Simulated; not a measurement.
AlF$_{2}$, doublet, geometry from GFN2-xTB (such geometries of metal compounds can be far from the true shape) (the spin is typed, not shown lowest); MP2/cc-pVDZ.

Starting point, a job that works:

The input:
Input:
```yaml
crystal:
  periodic: [false, false, false]
  atoms:
    - {symbol: Al, position_ang: [0.30691416, 0.12978758, 0.10495073]}
    - {symbol: F, position_ang: [-0.37803201, 1.08352591, -1.07437289]}
    - {symbol: F, position_ang: [-0.06528844, -1.27099685, 0.92277739]}
basis:
  gaussian:
    orbitals: cc-pVDZ
magnetization: {spin_polarized: true, initial_magnetization: 1}
correlation: {method: mp2}
```

It converges to -441.32802 Eh.

Edit:
```diff
 magnetization: {spin_polarized: true, initial_magnetization: 1}
-correlation: {method: mp2}
+correlation: {method: ccsdt_}
```

**Question.** What does the program do after this edit?

**Answer.** The method's name is not one the program accepts. The program stops before any SCF cycle: `Error: YAML parse error: error: line 11 column 23: unknown variant 'ccsdt_', expected one of mp2, rpa, ccsd, ccsd_t, bccd, bccd_t, ccsdt, ccsdt_q, ccsdt_q_b, ccsdtq, fci, sc_nevpt2, fic_nevpt4_sd, fic_mrcisd_q, fic_mrcisd_q_relaxed`.

Edit:
```diff
 correlation: {method: mp2}
+accuracy: tight
```

**Question.** What happens when this is run?

**Answer.** accuracy has a value that isn't offered. The program stops before any SCF cycle: `Error: YAML parse error: error: line 12 column 1: unknown variant 'tight', expected one of low, medium, high`.

Edit:
```diff
-    - {symbol: F, position_ang: [-0.37803201, 1.08352591, -1.07437289]}
+    - {symbol: F, position_ang: [0.10143031, 0.41590908, -0.24884636]}
```

**Question.** What happens when this is run?

**Answer.** Two atoms were placed far too close. The run ends without an error, but with the wrong result: -428.38996 Eh against -441.32802 Eh for the correct input (12.94 Eh). Signs: <S^2> 0.89 in place of 0.75.

Edit:
```diff
 crystal:
-  periodic: [false, false, false]
   atoms:
```

**Question.** What does the program do after this edit?

**Answer.** periodic was left out. The program stops before any SCF cycle: `Error: YAML parse error: error: line 2 column 3: crystal: missing field 'lattice' (a structure is typed as 'lattice' and 'atoms', a molecule's as 'atoms' in Å alone, or read from a run's directory, 'checkpoint')`.
